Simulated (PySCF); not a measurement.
Someone meant to run M06L in PySCF on GeI$_{2}$, charge -1, doublet, at a GFN2-xTB geometry (a state made from the parent by changing its charge; the spin is typed, not shown lowest).

Here is a job for PySCF.
```python
from pyscf import gto, scf, dft

mol = gto.M(
    atom='''
Ge
I  1 2.756983
I  1 2.756983 2 104.985162
''',
    basis='6-31g*',
    charge=-1,
    spin=1,
    verbose=4,
)

mf = dft.UKS(mol)
mf.xc = 'm06l'
mf.kernel()
```

It wrote (shortened):

```
Traceback (most recent call last):
  File "site-packages/pyscf/gto/basis/__init__.py", line 718, in load
  File "site-packages/pyscf/gto/basis/parse_nwchem.py", line 102, in load
pyscf.lib.exceptions.BasisNotFoundError: Basis set not found for I

During handling of the above exception, another exception occurred:

Traceback (most recent call last):
  File "site-packages/pyscf/gto/basis/__init__.py", line 737, in load
  File "site-packages/basis_set_exchange/api.py", line 246, in get_basis
KeyError: 'Element i (Z=53) not found in basis 6-31g* version 1'

During handling of the above exception, another exception occurred:

Traceback (most recent call last):
  File "input.py", line 3, in <module>
    mol = gto.M(
          ^^^^^^
  File "site-packages/pyscf/gto/mole.py", line 119, in M
  File "site-packages/pyscf/gto/mole.py", line 2563, in build
  File "site-packages/pyscf/gto/mole.py", line 458, in format_basis
  File "site-packages/pyscf/gto/mole.py", line 493, in converter
  File "site-packages/pyscf/gto/mole.py", line 486, in load
  File "site-packages/pyscf/gto/basis/__init__.py", line 740, in load
pyscf.lib.exceptions.BasisNotFoundError: Basis set not found for I in 6-31g*
```

Find the mistake and give the fix.

6-31G* has no functions for one of the elements. The program stops before any SCF cycle: `pyscf.lib.exceptions.BasisNotFoundError: Basis set not found for I in 6-31g*`. Mend: use a set that covers all elements, such as def2-SV(P), with its core potential on I.
```diff
 ''',
-    basis='6-31g*',
+    basis='def2-sv(p)',
+    ecp={'I': 'def2-sv(p)'},
     charge=-1,
```
The mended run converges to -2672.55859 Eh. Its highest filled SCF level lies above zero, so its values depend strongly on the basis, on diffuse functions most of all.
